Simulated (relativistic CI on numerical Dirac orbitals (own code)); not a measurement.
# Ac LVIII: computed level list

Method of calculation: Dirac-Coulomb-Breit CI, separate exchange-only KLI orbitals for each configuration, a model potential for QED, unscaled Slater integrals (own radial code, finite nucleus).

Configurations in the expansion (outside the closed core [Ar] 3d10): 4s2.4p2, 4s.4p3, 4s2.4p.4d, 4p4, 4s2.4d2, 4s2.4p.4f, 4s.4p2.4d, 4s2.4f2, 4s.4p2.4f, 4p2.4d2, 4s2.4d.4f, 4p3.4d, 4s.4p.4d2, 4p2.4f2, 4p3.4f, 4s.4p.4d.4f, 4s.4p.4f2, 4p2.4d.4f, 4s2.4d.5s, 4s2.4p.5s, 4s2.4f.5s, 4s2.4p.5p, 4p3.5s, 4s.4p.4d.5s, 4s2.4p.5d, 4s.4p2.5s, 4s.4p.4f.5s, 4p2.4d.5s, 4s2.4p.5f, 4s.4p2.5p, 4s2.4p.5g, 4p2.4f.5s, 4s.4p2.5d, 4s2.5s2, 4s.4p2.5f, 4s2.4p.6s. Levels of other configurations are missing.

The lowest level is 4s2.4p2 3P_0, with 68 % of that term; Hund's rules for 4s2.4p2 give 3P with J = 0, in agreement.

```tsv
No.	Configuration	Term	J	E (eV)	%	Next component (%)	Lifetime (s)	jj configuration (%)
1	4s2.4p2	3P	0	0.000	68	31 1S		4p1/2^2 (100)
2	4s2.4p2	3P	1	253.980	100		1.00e-08	4p1/2 4p3/2 (100)
3	4s2.4p2	1D	2	259.620	65	35 3P	1.30e-07	4p1/2 4p3/2 (99)
4	4s.4p3	3P°	2	391.636	47	27 5S°	2.12e-11	4s 4p3/2 (98)
5	4s.4p3	3D°	1	411.284	31	28 1P°	5.79e-13	4s 4p3/2 (94)
6	4s2.4p.4d	3F°	2	461.262	75	20 1D°	2.81e-11	4p1/2 4d3/2 (99)
7	4s2.4p.4d	3D°	1	487.450	49	29 1P°	1.49e-13	4p1/2 4d3/2 (94)
8	4s2.4p2	3P	2	517.935	65	34 1D	2.67e-09	4p3/2^2 (99)
9	4s2.4p.4d	3P°	2	528.100	46	34 3D°	1.26e-12	4p1/2 4d5/2 (97)
10	4s2.4p.4d	3F°	3	529.244	51	27 1F°	1.73e-12	4p1/2 4d5/2 (98)
11	4s2.4p2	1S	0	530.138	68	31 3P	2.50e-09	4p3/2^2 (99)
12	4s.4p2.4d	3D	1	600.870	45	38 5F	9.18e-12	4s 4p1/2^2 4d3/2 (99)
13	4s.4p2.4d	3D	2	606.092	30	18 5F	9.20e-12	4s 4p1/2^2 4d3/2 (97)
14	4s.4p3	3D°	2	640.064	49	46 5S°	1.23e-12	4s 4p1/2 4p3/2^2 (97)
15	4s.4p3	3D°	3	652.140	97	2 4s2.4p.4d 3F°	1.57e-12	4s 4p1/2 4p3/2^2 (97)
16	4s.4p3	3P°	0	659.623	95	4 4s2.4p.4d 3P°	7.97e-13	4s 4p1/2 4p3/2^2 (95)
17	4s.4p2.4d	3D	3	664.247	35	19 5D	1.60e-12	4s 4p1/2^2 4d5/2 (97)
18	4s.4p3	3P°	1	670.226	44	18 3D°	4.76e-13	4s 4p1/2 4p3/2^2 (95)
19	4s.4p3	1D°	2	672.252	70	14 3D°	3.26e-13	4s 4p1/2 4p3/2^2 (91)
20	4s.4p3	3S°	1	674.489	37	25 3D°	2.42e-13	4s 4p1/2 4p3/2^2 (98)
21	4s.4p2.4d	3F	2	675.077	27	24 3D	1.50e-12	4s 4p1/2^2 4d5/2 (96)
22	4s2.4p.4d	3D°	2	737.463	49	21 1D°	1.68e-13	4p3/2 4d3/2 (91)
23	4s2.4p.4d	3F°	3	739.491	47	36 1F°	2.42e-13	4p3/2 4d3/2 (96)
24	4s2.4p.4d	3P°	0	739.855	95	4 4s.4p3 3P°	2.10e-13	4p3/2 4d3/2 (95)
25	4s2.4p.4d	3P°	1	739.861	54	36 3D°	1.97e-13	4p3/2 4d3/2 (95)
26	4s2.4p.4f	3G	3	751.763	72	19 1F	2.12e-12	4p1/2 4f5/2 (98)
27	4s2.4p.4f	3F	2	760.004	46	30 1D	2.09e-12	4p1/2 4f5/2 (98)
28	4s2.4p.4f	3D	3	772.993	51	30 3F	2.46e-12	4p1/2 4f7/2 (97)
29	4s2.4p.4f	3G	4	773.251	42	30 1G	3.32e-12	4p1/2 4f7/2 (98)
30	4s2.4p.4d	3F°	4	776.631	99		5.85e-09	4p3/2 4d5/2 (99)
31	4s2.4p.4d	3P°	2	783.748	44	41 1D°	2.26e-12	4p3/2 4d5/2 (97)
32	4s2.4p.4d	3D°	3	800.598	61	36 1F°	6.38e-13	4p3/2 4d5/2 (96)
33	4s2.4p.4d	1P°	1	804.727	63	24 3P°	1.01e-12	4p3/2 4d5/2 (97)
34	4p4	3P	2	809.132	58	28 1D	3.92e-13	4p3/2^2 (86)
35	4p4	1S	0	819.800	55	30 3P	4.11e-13	4p3/2^2 (85)
36	4s.4p2.4d	5D	0	842.021	81	14 3P	3.78e-12	4s 4p1/2 4p3/2 4d3/2 (94)
37	4s.4p2.4d	5D	1	842.258	52	22 5F	8.56e-12	4s 4p1/2 4p3/2 4d3/2 (99)
38	4s.4p2.4d	5F	2	843.139	43	21 3F	1.73e-12	4s 4p1/2 4p3/2 4d3/2 (94)
39	4s.4p2.4d	5F	3	846.902	43	36 3F	6.75e-12	4s 4p1/2 4p3/2 4d3/2 (97)
40	4s.4p2.4d	3G	4	858.180	31	28 3F	1.53e-11	4s 4p1/2 4p3/2 4d3/2 (94)
41	4s.4p2.4d	3F	2	867.923	64	12 3P	4.26e-13	4s 4p1/2 4p3/2 4d3/2 (92)
42	4s.4p2.4d	3D	3	872.513	31	16 1F	2.24e-13	4s 4p1/2 4p3/2 4d3/2 (93)
43	4s.4p2.4d	3P	1	873.536	21	18 5P	2.30e-13	4s 4p1/2 4p3/2 4d3/2 (97)
44	4s.4p2.4d	3D	2	874.750	30	22 3P	1.85e-13	4s 4p1/2 4p3/2 4d3/2 (93)
45	4s.4p2.4d	3D	1	876.742	39	19 5P	2.52e-13	4s 4p1/2 4p3/2 4d3/2 (97)
46	4s.4p2.4d	3G	3	877.664	41	22 3F	2.71e-13	4s 4p1/2 4p3/2 4d3/2 (96)
47	4s.4p2.4f	3F°	2	893.348	43	34 5G°	1.35e-12	4s 4p1/2^2 4f5/2 (99)
48	4s.4p2.4d	3D	1	893.417	46	21 3P	1.34e-13	4s 4p1/2 4p3/2 4d3/2 (91)
49	4s.4p2.4d	5D	4	893.614	47	34 5F	6.55e-11	4s 4p1/2 4p3/2 4d5/2 (99)
50	4s.4p2.4f	3F°	3	894.556	29	15 5G°	1.81e-12	4s 4p1/2^2 4f5/2 (96)
51	4s.4p2.4d	3P	0	897.885	73	13 1S	1.48e-13	4s 4p1/2 4p3/2 4d3/2 (83)
52	4s.4p2.4d	3F	2	898.313	33	21 1D	1.25e-13	4s 4p1/2 4p3/2 4d3/2 (88)
53	4s.4p2.4d	3G	5	907.725	60	39 5F	3.66e-11	4s 4p1/2 4p3/2 4d5/2 (99)
54	4s.4p2.4d	3P	2	908.806	36	16 5D	1.08e-12	4s 4p1/2 4p3/2 4d5/2 (97)
55	4s.4p2.4f	3F°	4	911.140	37	19 5D°	2.76e-12	4s 4p1/2^2 4f7/2 (99)
56	4s.4p2.4f	3G°	3	915.755	26	24 3F°	2.45e-12	4s 4p1/2^2 4f7/2 (96)
57	4s.4p2.4d	3F	3	916.536	42	15 5P	9.93e-13	4s 4p1/2 4p3/2 4d5/2 (95)
58	4s.4p3	3P°	2	920.647	50	17 5S°	3.68e-13	4s 4p3/2^3 (97)
59	4s.4p2.4d	3D	3	922.720	60	11 3F	7.14e-13	4s 4p1/2 4p3/2 4d5/2 (95)
60	4s.4p2.4d	3P	1	923.070	39	30 3D	8.38e-13	4s 4p1/2 4p3/2 4d5/2 (89)
61	4s.4p2.4d	1G	4	925.437	42	37 3F	1.28e-12	4s 4p1/2 4p3/2 4d5/2 (93)
62	4s.4p2.4d	1D	2	926.173	34	19 3D	8.56e-13	4s 4p1/2 4p3/2 4d5/2 (91)
63	4s.4p2.4d	3D	3	932.369	42	27 3F	3.18e-13	4s 4p1/2 4p3/2 4d5/2 (96)
64	4s.4p2.4d	3F	4	934.336	54	30 3G	4.50e-13	4s 4p1/2 4p3/2 4d5/2 (93)
65	4s.4p2.4d	3D	1	935.405	40	30 1P	6.05e-13	4s 4p1/2 4p3/2 4d5/2 (95)
66	4s.4p3	1P°	1	941.581	36	24 3S°	1.68e-13	4s 4p3/2^3 (98)
67	4s.4p2.4d	3S	1	943.653	29	28 3P	5.12e-13	4s 4p1/2 4p3/2 4d5/2 (96)
68	4s.4p2.4d	3P	0	944.562	48	42 1S	5.86e-13	4s 4p1/2 4p3/2 4d5/2 (90)
69	4s.4p2.4d	3D	2	945.308	44	23 1D	3.58e-13	4s 4p1/2 4p3/2 4d5/2 (94)
70	4s.4p2.4d	1F	3	947.334	43	31 3F	3.14e-13	4s 4p1/2 4p3/2 4d5/2 (93)
```

Energies count from the lowest computed level; ° marks odd parity; lifetimes are radiative, by E1, M1, E2, M2 decay to levels of this space only. Filled j subshells are mostly left out of the jj labels.

The mean weight of the leading LS term, summed over parents, in these 70 levels is 51 %, and that of the leading jj configuration (from the same eigenvectors) 95 %, so jj coupling describes them better and the LS labels are nominal.

At this charge energies of transitions that change n are usually good to better than 1 %, and those within a shell (Δn = 0) to a few per cent.

LS names give the leading component of a level, which can be under half, so a name can repeat, a term be missing and a line seem to break the LS rules.

The run behind this took 3 s on one thread (processor not recorded).
